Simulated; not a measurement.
Reaction (cleavage of the B–B bond): `CB(O)B(O)O` + ethanol → `CCOB(O)O` + `CBO`

Program: an electronic-structure code. Geometries: PBE0-D4/def2-TZVP. ΔE: electronic, gas phase. CCSD(T)/CBS is the MP2 limit (def2-TZVPP, def2-QZVPP) plus CCSD(T) − MP2 in def2-TZVPP, frozen cores. DFT in def2-TZVPP. Each species was taken in one conformer, which may not be the lowest.

`CB(O)B(O)O`:

Z-matrix (Å, degrees):
```
C
B 1 1.563
H 1 1.096 2 110.2
H 1 1.096 2 110.2 3 -115.3
H 1 1.092 2 113.5 3 122.3
O 2 1.362 1 118.1 3 -122.2
B 2 1.727 1 125.0 3 57.8
H 6 0.963 2 111.6 1 179.9
O 7 1.375 2 115.5 1 179.9
O 7 1.365 2 121.5 1 -0.1
H 9 0.962 7 116.9 2 -180.0
H 10 0.962 7 116.2 2 -180.0
```

`CCO`:

Z-matrix (Å, degrees):
```
C
C 1 1.513
H 1 1.092 2 110.6
H 1 1.093 2 110.8 3 120.4
H 1 1.095 2 111.1 3 -120.1
O 2 1.413 1 112.9 3 56.8
H 2 1.099 1 110.2 3 -178.8
H 2 1.093 1 110.3 3 -60.9
H 6 0.961 2 108.2 1 58.8
```

`CCOB(O)O`:

Z-matrix (Å, degrees):
```
C
C 1 1.507
H 1 1.092 2 110.2
H 1 1.092 2 110.8 3 119.9
H 1 1.092 2 110.7 3 -119.9
O 2 1.421 1 108.9 3 -179.8
H 2 1.095 1 110.8 3 -59.4
H 2 1.095 1 110.9 3 59.5
B 6 1.361 2 120.6 1 -177.6
O 9 1.366 6 120.7 2 0.1
O 9 1.369 6 119.6 2 -179.9
H 10 0.959 9 111.8 6 179.9
H 11 0.960 9 111.8 6 0.0
```

`CBO`:

Cartesian coordinates in Å:
```
C 0.592 0.458 -0.672
B -0.168 -0.408 0.377
O -1.372 0.012 0.841
H 0.058 1.369 -0.952
H 0.785 -0.128 -1.578
H 1.581 0.734 -0.289
H 0.284 -1.447 0.792
H -1.759 -0.590 1.481
```

```
             level  ΔE (kJ/mol)
            PBE-D4       -149.1
     HF/def2-TZVPP       -191.3
    MP2/def2-QZVPP       -168.9
SCS-MP2/def2-QZVPP       -170.1
```

(1) What does CCSD(T)/CBS give? (Estimate.)

Largest T1 diagnostic among the species: 0.014.

## Answers

(1) The program gave: -164.0 kJ/mol. The listed levels differ from it by 14.9, -27.3, -4.9, -6.1 kJ/mol.

From PBE to PBE0 (25 % exact exchange), in def2-TZVPP and without D4, ΔE moves by −9.9 kJ/mol. In def2-TZVPP, CCSD(T) changes the Hartree–Fock value by +26.1 kJ/mol (the triples alone add +3.4 kJ/mol) and MP2 changes it by +21.8 kJ/mol.

CCSD(T)/CBS has its own doubt, a few kJ/mol and more with outer-core shells, so smaller differences from it don't rank the levels.

Wall-clock times of runs on species here (8 to 13 atoms): PBE-D4/def2-TZVPP single point (4 runs), 1.3 to 3 s each on 2 to 4 threads, plus one NVIDIA H100 GPU for one of the runs; MP2/def2-QZVPP single point (4 runs), 6 to 28 s each on 2 to 4 threads, plus one NVIDIA H100 GPU for one of the runs; PBE0-D4/def2-TZVP relaxation (4 runs), 9.5 to 40 s each on 2 to 4 threads, plus one NVIDIA H100 GPU for one of the runs; PBE0-D4/def2-TZVP vibrational analysis (3 runs), 39 s to 3 min each on 2 to 4 threads. They ran on AMD EPYC 7R13 or Arm Neoverse V2 (where recorded). Some hosts and some GPUs were shared with other jobs. The program was a development build.
